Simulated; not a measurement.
Species: Lu3+. Configuration: [Xe] 4f14.

All-electron calculation, scalar-relativistic Kohn-Sham, r2SCAN, spin-polarised, spherical densities, finite nucleus; meta-GGA in the generalised Kohn-Sham scheme; Fermi nuclear charge, rms radius 5.37 fm. Program: a radial shooting solver on a logarithmic mesh with Libxc functionals.

Energy parts (hartree):
part                       energy
total                 -14561.5325
kinetic                15907.6703
electron-nucleus      -35815.0813
Hartree                 5645.9046
exchange-correlation    -300.0260

Orbitals (lengths in bohr, moments of r in powers of bohr; <r^-3> diverges for s and p1/2; r(max) is where P^2 peaks; r(90%) holds 90 % of the orbital's charge):
| orbital | occ. | eigenvalue (hartree) | <r^-3> | r(max) | <r> | r(90%) |
|---|---|---|---|---|---|---|
| 1s | 2 | -2327.679 | - | 0.01213 | 0.01932 | 0.0351 |
| 2s | 2 | -397.9397 | - | 0.06928 | 0.08182 | 0.127 |
| 2p | 6 | -350.1085 | 16860 | 0.05660 | 0.07292 | 0.119 |
| 3s | 2 | -91.27020 | - | 0.1955 | 0.2124 | 0.311 |
| 3p | 6 | -76.84553 | 3711 | 0.1930 | 0.2121 | 0.317 |
| 3d | 10 | -59.50352 | 483.2 | 0.1576 | 0.1925 | 0.299 |
| 4s | 2 | -19.13619 | - | 0.4463 | 0.4782 | 0.687 |
| 4p | 6 | -14.38325 | 839.4 | 0.4672 | 0.5079 | 0.738 |
| 4d | 10 | -8.15216 | 92.66 | 0.4812 | 0.5479 | 0.823 |
| 4f | 14 | -1.32825 | 13.94 | 0.4701 | 0.7142 | 1.23 |
| 5s | 2 | -3.28147 | - | 1.044 | 1.169 | 1.69 |
| 5p | 6 | -2.16564 | 109.0 | 1.190 | 1.365 | 1.99 |
| 5d | 0 | -0.89730 | 6.009 | 1.618 | 1.999 | 3.05 |
| 6s | 0 | -0.84827 | - | 2.649 | 2.900 | 4.15 |

The highest occupied level is 4f at -36.143 eV. The electron density at the nucleus is 1.176e+06 e/bohr^3 (large components only). Summed over all electrons, <r^2> = 31.74 bohr^2, which gives a Langevin (diamagnetic) susceptibility term of -25.1 x 10^-6 cm^3/mol.

Run time: the run behind this took 0.34 s on one thread (processor not recorded).
